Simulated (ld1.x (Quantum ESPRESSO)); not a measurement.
Values are calculated unless marked as measured or tabulated.
**Hardness and transferability of assorted potentials**

Generated with ld1.x 7.5 (TM, RRKJ, ultrasoft, PAW), atompaw 4.2 or ONCVPSP 4.0.1. The cutoff is in Ry: for ld1.x and atompaw files where the sum of valence levels is converged to 10 mRy in a Bessel basis, for ONCV files where the hardest occupied wave has 1 mHa per electron of residual kinetic energy. The error is the largest all-electron minus pseudo excitation energy over each file’s own test configurations (ionisations up to +4, promotions, holes and added fractions of an electron), all of which were solved. The labels leave out finer settings (local radius, basis sizes, second energies), which also bear on the numbers. Spin-polarised tests are not counted. The rows are a selection from randomly drawn settings: files with unsolved tests, undetermined cutoffs or missed reference levels are left out.

```csv
element,potential,cutoff (Ry),largest error (meV),bound ghosts
Li,"TM, PBEsol, scalar-relativistic, rc 2.15/4.20/3.35 (spd), local d, core correction yes, reference 2s1 2p0",6,-7.0,none
B,"PAW, LDA (PZ), scalar-relativistic, rc 1.56/3.10/2.88 (spd), local d, core correction yes, reference 2s2 2p0.5",6,-12,none
Si,"RRKJ, LDA (PZ), non-relativistic, rc 1.50/2.10/2.25 (spd), local s, core correction yes, reference 3s2 3p0",25,+37,none
Zr,"PAW, PBEsol, scalar-relativistic, rc 2.15/2.00/2.25 (spd), local smoothed, core correction yes, reference 4s2 4p6 4d2 5s1.75 5p0",21,-10,none
Cd,"TM semilocal, PBEsol, scalar-relativistic, rc 2.55/3.10/1.80 (spd), local d, core correction no, reference 4d10 5s2 5p0",70,-69,none
Sn,"ultrasoft, PBE, fully relativistic, rc 2.35/2.20/2.65 (spd), local smoothed, core correction yes, reference 5s2 5p1.75",6,-382,none
Hg,"TM semilocal, PBEsol, scalar-relativistic, rc 1.90/3.35/1.80 (spd), local s, core correction yes, reference 5d10 6s2 6p0",50,-69,none
Pu,"ultrasoft, PBE, scalar-relativistic, rc 2.50/2.60/3.30/1.35 (spdf), local smoothed, core correction yes, reference 5f6 6s2 6p6 6d0 7s2 7p0",80,+42,none
```

Q: Fill in the row for Mo: TM, BP86, scalar-relativistic, rc 2.25/4.20/2.30 (spd), local s, core correction no, reference 4d5 5s0.75 5p0.25.

A: cutoff 35 Ry, largest error -281 meV, bound ghosts: none.

Run times: 9 timed runs behind this took 0.52 to 9.1 s of wall time each (median 2.2 s), on one thread (processor not recorded).
